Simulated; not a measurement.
The numbers below are computed, except where a source is named.
Problem. Neutral roentgenium, [Rn] 5f14 6d10 7s1. Code: a radial shooting solver on a logarithmic mesh with Libxc functionals. Model: non-relativistic Kohn-Sham, exchange-only LDA, spin-polarised, spherical densities, point nucleus. Every spin shell is full or empty, so the densities are truly spherical. Functionals are evaluated on that one density, not self-consistently. Rank these orbital-free kinetic functionals by their error against the exact value of the orbitals, and give that value: Thomas-Fermi, von Weizsacker, TF + vW/9, TF + vW/5, LC94, APBEK, revAPBEK, Thakkar, LKT.

Solution. Exact: 40057.0 hartree. From best to worst, with 100 (|E| - |E exact|)/|E exact| (equal figures are ties): LC94 +0.04, APBEK +0.05, revAPBEK +0.17, TF + vW/9 -0.62, Thakkar -0.86, TF + vW/5 +2.19, Thomas-Fermi -4.14, LKT +14.07, von Weizsacker -68.32.

Time and hardware: the calculation behind this took 0.25 s of wall time on one thread (processor not recorded).
